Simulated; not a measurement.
Exchange energies: the exact (Fock) value of the Kohn-Sham orbitals and density-functional approximations, in hartree. Species: Sn3+ [Kr] 4d10 5s1; C2+ [He] 2s2; Tm57+ [Ne] 3s2; K [Ar] 4s1; Eu2+ [Xe] 4f7. Method: non-relativistic Kohn-Sham, LDA (Slater exchange, Perdew-Wang correlation), spin-polarised, spherical densities, point nucleus; computed with a radial shooting solver on a logarithmic mesh with Libxc functionals. Every spin shell is full or empty, so the densities are truly spherical. Functionals are evaluated on that one density, not self-consistently.

| functional | Sn3+ | C2+ | Tm57+ | K | Eu2+ |
|---|---|---|---|---|---|
| exact | -157.950 | -4.27983 | -122.125 | -32.5944 | -230.009 |
| LDA | -150.26 | -3.7312 | -112.89 | -30.162 | -220.34 |
| B88 | -157.98 | -4.2737 | -122.09 | -32.597 | -230.44 |
| revPBE | -157.49 | -4.2918 | -121.89 | -32.543 | -229.70 |
| SOGGA | -154.34 | -4.0486 | -117.97 | -31.507 | -225.62 |
| B86b | -157.93 | -4.2765 | -122.14 | -32.624 | -230.33 |
| TPSS | -157.49 | -4.3016 | -122.17 | -32.652 | -229.48 |
| SCAN | -158.21 | -4.2665 | -122.31 | -32.691 | -230.50 |
| MS2 | -157.01 | -4.3045 | -121.96 | -32.601 | -228.83 |
| TASK | -154.45 | -4.1627 | -118.27 | -31.622 | -225.49 |

Run times: 5 timed runs behind this needed 0.09 to 0.29 s of wall time each (median 0.16 s), on one thread (processor not recorded).
